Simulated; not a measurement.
Reactions of C2H7BO2, SMILES `CBOCO`.

Isolated molecules relaxed with PBE0-D4/def2-TZVP; ΔE leaves out vibrations. CCSD(T)/CBS is the MP2 limit (def2-TZVPP, def2-QZVPP) plus CCSD(T) − MP2 in def2-TZVPP, frozen cores. This one scheme is used for every species. DFT in def2-TZVPP. For Br outer-core shells are correlated without core-valence functions, which leaves a few kJ/mol of doubt a bond. Scalar relativity is left out up to krypton. Each species was taken in one conformer, which may not be the lowest. Close contacts that the SMILES don't draw, and that count in the energies: S···B 2.13 Å in `CB[SiH](O)S`.

```csv
reaction,ωB97M-V (eV),r2SCAN-D4 (eV),ωB97X-V (eV),CCSD(T)/CBS(def2) (eV)
`CBOCO` + CH₄ → `CBOCC` + H₂O,-0.13,-0.10,-0.11,-0.22
`CBOCO` + `[SiH3]Cl` → `CB[SiH2]Cl` + `OCO`,1.72,1.66,1.67,1.67
`CBOCO` + `CNBN` → `CN(C)BN` + `BOCO`,0.82,0.84,0.78,0.78
`CBOCO` + `O[SiH](Br)O[SiH3]` → `CO[SiH](Br)O[SiH3]` + `BOCO`,1.12,1.15,1.06,1.11
`CBOCO` + `O=CO` → `CBOC=O` + `OCO`,0.34,0.36,0.33,0.31
`CBOCO` + `O[SiH2]S` → `OCO[SiH2]S` + `CBO`,-0.04,-0.03,-0.03,-0.02
`CBOCO` + `N[SiH](O)F` → `CBO[SiH](N)F` + `OCO`,0.04,0.04,0.03,0.04
`CBOCO` + silanol → `OCO[SiH3]` + `CBO`,0.06,0.05,0.06,0.07
`CBOCO` + `O[SiH2]S` → `CB[SiH](O)S` + `OCO`,1.79,1.67,1.81,1.78
`CBOCO` + `NCB(O)O` → `OBOCO` + `CB(O)CN`,0.22,0.21,0.21,0.21
```

Largest T1 diagnostic: 0.016, for `O=CO`.

Wall-clock times of runs on species here (3 to 14 atoms): PBE0-D4/def2-TZVPP single point (25 runs), 0.2 to 7 s each on 2 to 4 threads, plus one NVIDIA H100 GPU for 2 of the runs; PBE0-D4/def2-TZVP vibrational analysis (17 runs), 0.8 s to 5 min each on 2 to 4 threads. They ran on various AMD EPYC, Arm Neoverse and Intel Xeon processors (where recorded). Some hosts and some GPUs were shared, so the times are rough. The program was a development build.
